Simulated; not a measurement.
Relaxation of Cu(AsH3)(OMe) (CH₆AsCuO) with RKS r2SCAN-D4/def2-SVP.

```sh
$ dft run in.yaml --threads 4 --pin off --events-out ev --progress --plain --max-ram 3916MiB
```

```yaml
crystal:
  periodic: [false, false, false]
  atoms:
    - {symbol: Cu, position_ang: [0.018200, -0.530430, 0.120750]}
    - {symbol: As, position_ang: [0.047200, -0.644270, 2.364060]}
    - {symbol: H, position_ang: [1.023030, 0.113600, 3.186860]}
    - {symbol: H, position_ang: [0.255210, -1.897420, 3.126930]}
    - {symbol: H, position_ang: [-1.100180, -0.225830, 3.208440]}
    - {symbol: O, position_ang: [0.003240, -0.464170, -1.631310]}
    - {symbol: C, position_ang: [-0.050390, 0.673280, -2.415910]}
    - {symbol: H, position_ang: [-0.970240, 1.257080, -2.246160]}
    - {symbol: H, position_ang: [-0.032780, 0.373240, -3.472190]}
    - {symbol: H, position_ang: [0.806700, 1.344910, -2.241470]}
basis:
  gaussian: {orbitals: def2-SVP}
hamiltonian: {xc: r2scan, dispersion: d4}
scf: {lower_state_search: "off"}
output: {orbitals: {seedname: orbitals}}
relax: {f_tol: 0.02, max_steps: 100}
```

Run time 24 s (4 threads of Arm Neoverse N1 on a shared host).

Positions (Å) and forces (eV/Å) at steps 1, 2, 3, 4, 7 of 7:

```xyz
10
step=1 energy=-108645.4038 eV
Cu    0.018   -0.530    0.121    0.011   -0.009    0.640
As    0.047   -0.644    2.364   -0.016    0.048   -0.715
H     1.023    0.114    3.187    0.524    0.421    0.128
H     0.255   -1.897    3.127    0.117   -0.726    0.153
H    -1.100   -0.226    3.208   -0.630    0.236    0.149
O     0.003   -0.464   -1.631    0.009   -0.275   -0.063
C    -0.050    0.673   -2.416    0.027   -0.480    0.408
H    -0.970    1.257   -2.246   -0.247    0.322   -0.117
H    -0.033    0.373   -3.472   -0.005    0.122   -0.466
H     0.807    1.345   -2.241    0.210    0.342   -0.118
10
step=2 energy=-108645.4776 eV
Cu    0.020   -0.514    0.171    0.004   -0.036    0.331
As    0.047   -0.649    2.395   -0.004    0.032   -0.364
H     1.086    0.163    3.141   -0.073   -0.052    0.089
H     0.267   -1.978    3.086   -0.007    0.056    0.079
H    -1.177   -0.200    3.166    0.083   -0.025    0.086
O     0.004   -0.466   -1.589   -0.009    0.134   -0.254
C    -0.050    0.661   -2.398    0.018   -0.311    0.242
H    -0.971    1.266   -2.256   -0.086    0.092   -0.025
H    -0.033    0.363   -3.464   -0.001    0.013   -0.158
H     0.807    1.354   -2.253    0.075    0.098   -0.026
10
step=3 energy=-108645.4867 eV
Cu    0.020   -0.515    0.169    0.002   -0.015    0.165
As    0.047   -0.651    2.386    0.000    0.015   -0.049
H     1.070    0.150    3.164   -0.005   -0.010    0.002
H     0.265   -1.967    3.102   -0.001    0.004   -0.001
H    -1.159   -0.208    3.188    0.006   -0.008    0.001
O     0.003   -0.464   -1.595   -0.007    0.136   -0.173
C    -0.050    0.661   -2.405    0.009   -0.187    0.120
H    -0.972    1.271   -2.268   -0.019    0.028   -0.012
H    -0.034    0.365   -3.476   -0.001    0.010   -0.040
H     0.808    1.358   -2.266    0.016    0.029   -0.013
10
step=4 energy=-108645.4877 eV
Cu    0.019   -0.504    0.183   -0.004    0.046    0.077
As    0.047   -0.647    2.396   -0.001    0.015   -0.058
H     1.071    0.140    3.185   -0.008   -0.006   -0.003
H     0.266   -1.974    3.088    0.005   -0.030    0.036
H    -1.159   -0.219    3.206    0.007   -0.003   -0.001
O     0.002   -0.442   -1.581   -0.003    0.062   -0.119
C    -0.050    0.662   -2.415    0.008   -0.128    0.139
H    -0.972    1.276   -2.293   -0.011    0.021   -0.012
H    -0.033    0.344   -3.480    0.000    0.002   -0.046
H     0.808    1.363   -2.290    0.008    0.022   -0.014
10
step=7 energy=-108645.4887 eV
Cu    0.018   -0.474    0.194    0.000    0.001    0.000
As    0.047   -0.647    2.402    0.000    0.001    0.000
H     1.069    0.132    3.203    0.000    0.000    0.000
H     0.269   -1.982    3.081    0.000    0.000    0.000
H    -1.159   -0.232    3.219    0.000    0.000    0.000
O     0.000   -0.430   -1.574    0.000   -0.002   -0.002
C    -0.050    0.659   -2.421    0.000    0.004    0.005
H    -0.970    1.281   -2.310    0.001    0.001   -0.001
H    -0.035    0.329   -3.484    0.000   -0.003    0.000
H     0.810    1.362   -2.310   -0.001    0.000   -0.001
```
